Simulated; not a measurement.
The fermium ion Fm79+, configuration [Ar] 3d3. Method: non-relativistic Kohn-Sham, TPSS, spin-polarised, spherical densities, point nucleus; open shells are filled with parallel spins first (spin-orbit coupling, left out, can overturn this in heavy ions); meta-GGA in the generalised Kohn-Sham scheme; relativity is left out, which matters for an element this heavy; computed with a radial shooting solver on a logarithmic mesh with Libxc functionals.

Normalised radial functions P(r) = r R(r), r in bohr:

```
   r/bohr * 2p down, o 3s down (the largest magnitude, 4.28, reaches the edge; | marks zero, & curves that meet)
0.0005648                             *o
 0.000803                             * o
 0.001142                             * o
 0.001624                             *  o
 0.002327                             |*  o
 0.003309                             |*   o
 0.004705                             | *   o
  0.00669                             |   *  o
 0.009589                             |      &
  0.01363                             |   o      *
  0.01939                             o                *
  0.02757                       o     |                      *
  0.03951                  o          |                          *
  0.05618                    o        |                        *
  0.07989                             |  o            *
   0.1136                             |      *        o
   0.1628                             |*                o
   0.2315                             *        o
   0.3292                             * o
   0.4681                             &
   0.6709                             &
```

2p down: eigenvalue -26901 eV, 0 radial nodes, <r> = 0.0527 bohr, 90 % of the charge inside 0.0847 bohr. 3s down: eigenvalue -11099.3 eV, 2 radial nodes at r = 0.0193, 0.0746 bohr, <r> = 0.148 bohr, 90 % of the charge inside 0.214 bohr.

Cost: the calculation behind this took 0.11 s on one thread (processor not recorded).
